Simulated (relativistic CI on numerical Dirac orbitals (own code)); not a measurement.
Slater and spin-orbit integrals, Mc XXXVIII

Calculated at this level of theory: Dirac-Coulomb-Breit CI, KLI orbitals optimised for each configuration, a model potential for QED, unscaled Slater integrals (own radial code, finite nucleus).

Slater integrals F^k, G^k are unscaled and averaged over j, outside the closed core [Kr] 4d10 4f14; ζ comes from projecting the Hamiltonian with its Breit term on Σ l·s of the shell.

- 5s2.5p6.5d9.5f: ζ(5d) = 140180, F^2(5d,5f) = 193560, F^4(5d,5f) = 132710, G^1(5d,5f) = 237970, G^3(5d,5f) = 154000, G^5(5d,5f) = 113110, ζ(5f) = 26053 cm⁻¹; <r>(5d) = 0.5126, <r^2>(5d) = 0.2959, <r>(5f) = 0.5394, <r^2>(5f) = 0.3301 (bohr units).
- 5s2.5p6.5d9.6s: ζ(5d) = 140820, G^2(5d,6s) = 57535 cm⁻¹; <r>(5d) = 0.5118, <r^2>(5d) = 0.295, <r>(6s) = 0.7138, <r^2>(6s) = 0.5662 (bohr units).
- 5s2.5p6.5d9.5g: ζ(5d) = 140150, F^2(5d,5g) = 193950, F^4(5d,5g) = 129620, G^2(5d,5g) = 162790, G^4(5d,5g) = 118990, G^6(5d,5g) = 91633, ζ(5g) = 3118.9 cm⁻¹; <r>(5d) = 0.5126, <r^2>(5d) = 0.296, <r>(5g) = 0.5567, <r^2>(5g) = 0.3475 (bohr units).

Averages of the first 9 configurations, taken without configuration mixing, which lowers the lowest level and can move excited configurations by several eV; other configurations of the list can lie among them:

```csv
Configuration,Parity,States,Average energy above the lowest level (eV)
5s2.5p6.5d10,even,1,0.0
5s2.5p6.5d9.5f,odd,140,242.6
5s2.5p6.5d9.6s,even,20,277.8
5s2.5p6.5d9.5g,even,180,478.7
5s2.5p5.5d10.5f,even,84,554.6
5s2.5p6.5d9.6p,odd,60,413.2
5s2.5p5.5d10.5g,odd,108,791.0
5s.5p6.5d10.5f,odd,28,868.8
5s2.5p6.5d9.6d,even,100,549.4
```

Cost: the calculation behind this took 1.1 s (wall time) on one thread of Intel Xeon Platinum 8375C (Ice Lake). The host was shared, so the time is rough.
